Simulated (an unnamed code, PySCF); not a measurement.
Te(I)(OMe) (CH₃IOTe), SMILES CO[Te]I. Atoms are numbered in the order given.

```xyz
7

Te     0.4818    -0.6755     0.8750
I     -1.1428     1.0956    -0.4699
O      1.9736    -0.8408    -0.4435
C      1.7334    -1.5661    -1.6359
H      1.0102    -1.0465    -2.2909
H      2.6984    -1.6295    -2.1647
H      1.3615    -2.5892    -1.4457
```

Coordinates come from a B3LYP-D3(BJ)/def2-SVP optimisation. The structure was generated by enumeration, and PubChem lists no compound with its InChIKey, so it may never have been made. The def2 effective core potentials stand for the cores of I, Te; spin–orbit coupling is left out. The values are those of a single conformer.

Two levels are set side by side: PBE-D3(BJ)/def2-SVP (unnamed code) and B3LYP-D3(BJ)/def2-SVP (unnamed code). Each level has its own optimised geometry; the coordinates shown are those of the second. Frequencies come from the Hessian of PySCF at each geometry. Differences are taken from unrounded values.

```csv
quantity,B3LYP-D3(BJ)
mean bond length (Å),1.580
bond Te1–I2 (Å),2.754
bond Te1–O3 (Å),1.998
bond O3–C4 (Å),1.416
bond C4–H5 (Å),1.105
bond C4–H6 (Å),1.102
bond C4–H7 (Å),1.105
highest harmonic wavenumber (cm⁻¹),3102
mean harmonic wavenumber (cm⁻¹),1224
zero-point energy (kcal/mol),26.25
```

Q: What does PBE-D3(BJ) give, and how far is it from B3LYP-D3(BJ)? (An estimate is asked for; the answer gives what the named calculation found.)

A: 
| quantity | PBE-D3(BJ) | PBE-D3(BJ) minus B3LYP-D3(BJ) |
|---|---|---|
| mean bond length (Å) | 1.588 | 0.008 |
| bond Te1–I2 (Å) | 2.751 | -0.003 |
| bond Te1–O3 (Å) | 2.018 | 0.020 |
| bond O3–C4 (Å) | 1.422 | 0.005 |
| bond C4–H5 (Å) | 1.114 | 0.009 |
| bond C4–H6 (Å) | 1.111 | 0.008 |
| bond C4–H7 (Å) | 1.113 | 0.008 |
| highest harmonic wavenumber (cm⁻¹) | 3038 | -63 |
| mean harmonic wavenumber (cm⁻¹) | 1188 | -36 |
| zero-point energy (kcal/mol) | 25.48 | -0.77 |

Exact exchange shortens and stiffens bonds; PBE has none. Differences between two approximate levels are no errors against the true value.
